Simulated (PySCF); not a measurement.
Compound: phenyldichloroborane, C₆H₅BCl₂.
SMILES with atom numbers: `[Cl:1][B:2]([Cl:3])[c:4]1[cH:5][cH:6][cH:7][cH:8][cH:9]1`

Structure used (PBE0-D3(BJ)/def2-SVP), in Å, numbered top down from 1:
```xyz
14
C6H5BCl2 angstrom
Cl     4.6392    1.1422   -1.6525
B      3.8138    0.5524   -0.2168
Cl     4.8177   -0.0664    1.0870
C      2.2709    0.5787   -0.1056
C      1.6208    0.1216    1.0561
C      0.2340    0.1474    1.1584
C     -0.5322    0.6307    0.0970
C      0.0908    1.0879   -1.0649
C      1.4778    1.0620   -1.1631
H      2.2204   -0.2571    1.8873
H     -0.2542   -0.2099    2.0681
H     -1.6222    0.6514    0.1759
H     -0.5095    1.4657   -1.8959
H      1.9652    1.4208   -2.0728
```

Probes without a nucleus sit at each ring's centroid and 1 Å off its mean plane on both sides; NICS is minus the shielding there, NICSzz its component along the normal. Level: GIAO PBE0/pcSseg-1 (PySCF, non-relativistic, gas phase) on the PBE0-D3(BJ)/def2-SVP geometry, one conformer.

Ring bond lengths (Å), with Mayer bond orders in brackets: C4–C5 1.408 (1.39), C5–C6 1.391 (1.46), C6–C7 1.395 (1.41), C7–C8 1.395 (1.41), C8–C9 1.391 (1.46), C9–C4 1.407 (1.39).

Question: What do the NICS probes read (ppm)?

Answer: 
| ring | type | NICS(0) | NICS(1), two faces | NICS(1)zz, two faces | rms pucker (Å) | centre to ring atoms, mean (Å) |
| --- | --- | --- | --- | --- | --- | --- |
| C4–C5–C6–C7–C8–C9 | 6-membered carbocycle; formal bonds all aromatic | -7.5 | -11.0 / -11.0 | -27.1 / -27.1 | 0.00 | 1.40 |

Question: What do they say, and how far can they be read as aromaticity?

Answer: 
- C4–C5–C6–C7–C8–C9: mean NICS(1)zz -27.1 ppm, shielded. For a flat ring without four-coordinate atoms the NICS criterion counts such a value as aromatic.

Question: And the bond-length index? Use HOMA with the parameters of Krygowski (1993).

Answer: 
- C4–C5–C6–C7–C8–C9: HOMA 0.96 = 1 − EN − GEO, with mean bond length 1.398 Å, EN = α(Ropt − mean)² = 0.025 and GEO = α × variance = 0.013. The geometric and the magnetic index point the same way.

Question: At the second NICS(1) probe listed for ring C4–C5–C6–C7–C8–C9, 1 Å off the ring, what do the in-plane components average?

Answer: The isotropic value is a third of the trace: (3 × -11.0 − (-27.1))/2 = -2.9 ppm.

Question: How do the values depend on the level or the medium?

Answer: 
```tsv
level	NICS(0), C4–C5–C6–C7–C8–C9	mean NICS(1)zz, C4–C5–C6–C7–C8–C9
PBE0/pcSseg-1, gas	-7.5	-27.1
wB97X-D/pcSseg-1, gas	-7.6	-27.5
```

The geometry is the same throughout.

Wall-clock times with 14 atoms in the input: PBE0/pcSseg-1 NMR shielding, 32 s; wB97X-D/pcSseg-1 NMR shielding, 44 s. They ran on one thread (processor not recorded). Each time covers all that its run computed.
